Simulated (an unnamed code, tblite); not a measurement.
Two members of one family (Same ligands, another metal), computed with the unnamed code in the gas phase; def2 core potentials for Hf, Nb, no spin–orbit coupling. HOMO and LUMO are taken over both spins. Binding counts from free atoms in the multiplicity of their measured ground term, without zero-point energy. Singlets are spin-restricted. The spins of the ions were chosen, not always searched. A dash marks a value that wasn't run or was left out as unsound. The structures are stationary points that may keep the symmetry of their start. Remarks come from the PBE and PBE0 runs and from stability tests at other levels; not every state was tested. HOMO above LUMO (over both spins in singlets and doublets, within one spin in higher multiplets; at PBE or PBE0), or a gap under 0.15 eV within one spin, warns that the state may not be the lowest or that an electron is smeared out.

First: Nb(vinyl)4 (doublet, charge 0, PBE0-D4/def2-SVP geometry; oxidised ion singlet).

```xyz
21

Nb    0.017    0.031   -0.038
C    -0.132    1.556    1.404
C     0.619    1.559    2.522
H    -0.838    2.391    1.257
H     1.346    0.766    2.742
H     0.560    2.357    3.275
C     1.942   -0.806    0.000
C     3.055   -0.250    0.519
H     2.049   -1.786   -0.498
H     3.039    0.721    1.030
H     4.037   -0.738    0.467
C    -0.376    0.813   -1.950
C    -1.610    0.813   -2.495
H     0.443    1.261   -2.536
H    -2.478    0.384   -1.977
H    -1.818    1.229   -3.490
C    -1.369   -1.476    0.424
C    -2.121   -2.163   -0.459
H    -1.466   -1.743    1.491
H    -2.082   -1.965   -1.537
H    -2.818   -2.954   -0.151
```

| level | HOMO (eV) | LUMO (eV) | gap (eV) | vertical IE (eV) | binding per atom (eV) |
| --- | --- | --- | --- | --- | --- |
| PBE-D4/def2-SVP | -3.82 | -3.33 | 0.49 | – | 4.48 |
| r2SCAN-D4/def2-TZVP | -4.12 | -3.27 | 0.85 | 6.23 | 4.32 |
| PBE0-D4/def2-SVP | -4.86 | -2.35 | 2.51 | – | 4.37 |
| PBE0-D4/def2-TZVP | -4.91 | -2.39 | 2.52 | 6.33 | 4.33 |
| BHLYP-D4/def2-TZVP | -5.92 | -1.18 | 4.74 | – | 4.17 |

Metal–donor distances: 4 × C 2.10 Å.

Second: Hf(vinyl)4 (singlet, charge 0, PBE0-D4/def2-SVP geometry).

```xyz
21

Hf   -0.001   -0.001    0.002
C    -1.838   -0.173   -1.185
C    -1.996   -1.506   -1.226
H    -2.534    0.455   -1.754
H    -1.325   -2.190   -0.667
H    -2.774   -2.040   -1.791
C    -0.469   -0.700    2.028
C    -1.330    0.249    2.434
H    -0.169   -1.476    2.743
H    -1.673    1.054    1.754
H    -1.769    0.324    3.439
C     0.704    2.077    0.045
C     0.764    2.356   -1.268
H     0.917    2.877    0.762
H     0.563    1.585   -2.038
H     1.012    3.337   -1.700
C     1.603   -1.213   -0.878
C     2.562   -1.094    0.055
H     1.784   -1.875   -1.733
H     2.438   -0.435    0.938
H     3.533   -1.611    0.042
```

**Question.** Estimate how these quantities change from the first to the second (second minus first).

**Answer.** 
```json
{"level": "PBE-D4/def2-SVP", "Δ HOMO (eV)": "-2.26", "Δ LUMO (eV)": "1.50", "Δ gap (eV)": "3.75", "Δ vertical IE (eV)": "–", "Δ binding per atom (eV)": "0.03"}
{"level": "r2SCAN-D4/def2-TZVP", "Δ HOMO (eV)": "-2.27", "Δ LUMO (eV)": "1.54", "Δ gap (eV)": "3.81", "Δ vertical IE (eV)": "2.40", "Δ binding per atom (eV)": "0.06"}
{"level": "PBE0-D4/def2-SVP", "Δ HOMO (eV)": "-2.55", "Δ LUMO (eV)": "1.39", "Δ gap (eV)": "3.94", "Δ vertical IE (eV)": "–", "Δ binding per atom (eV)": "0.05"}
{"level": "PBE0-D4/def2-TZVP", "Δ HOMO (eV)": "-2.50", "Δ LUMO (eV)": "1.37", "Δ gap (eV)": "3.88", "Δ vertical IE (eV)": "2.63", "Δ binding per atom (eV)": "0.06"}
{"level": "BHLYP-D4/def2-TZVP", "Δ HOMO (eV)": "-2.56", "Δ LUMO (eV)": "1.17", "Δ gap (eV)": "3.73", "Δ vertical IE (eV)": "–", "Δ binding per atom (eV)": "0.06"}
```

Metal–donor distances: 8 × C 2.19 to 2.79 Å. The relaxed triplet lies at 2.03 eV (r2SCAN-D4/def2-TZVP) to 2.21 eV (BHLYP-D4/def2-TZVP) from the singlet. Remarks: gap within one spin near zero at PBE or PBE0 (+1 doublet).

Cost: timed runs behind this (inputs of 21 atoms) on Arm Neoverse V2. Of these: PBE-D4/def2-SVP single point in the unnamed code (2 runs), 3.6 to 6 s each on 4 threads; PBE0-D4/def2-SVP single point in the unnamed code (2 runs), 4.7 to 16 s each on 4 threads; PBE-D4/def2-TZVP single point in the unnamed code (3 runs), 6 to 16 s each on 4 threads; PBE0-D4/def2-TZVP single point in the unnamed code (6 runs), 11 s to 2.1 min each on 4 threads; BHLYP-D4/def2-TZVP single point in the unnamed code (3 runs), 12 s to 2.1 min each on 4 threads; PBE0-D4/def2-SVP relaxation in the unnamed code (2 runs), 56 s to 2.1 min each on 4 threads. The hosts were shared, so the times are rough. The unnamed code was a development build.
